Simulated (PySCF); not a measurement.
All values below come from PySCF 2.14.0 with B3LYP-D3(BJ)/def2-TZVP // BP86-D3(BJ)/def2-SVP. Gas-phase values, no solvent. One relaxed conformer stands for a flexible species; it need not be the lowest. B3LYP has the VWN-RPA correlation part, as in Gaussian. 

Reference species: [Zn(OH)2] (neutral, multiplicity 1).

The charge on the central atom (meta-Löwdin) is 1.28 e and the mean distance from the central atom to its bonded neighbours is 1.779 Å.

Changed species: [Zn(OH)(N(CH3)2)] (1 of 2 OH replaced by N(CH3)2; the reference has 0 of 2 OH replaced by N(CH3)2).

**Question.** Predict the effect on the charge on the central atom (meta-Löwdin) and mean distance from the central atom to its bonded neighbours.

**Answer.** the charge on the central atom (meta-Löwdin) decreases by 0.09 e, to 1.19 e; the mean distance from the central atom to its bonded neighbours rises by 0.022 Å, to 1.801 Å.
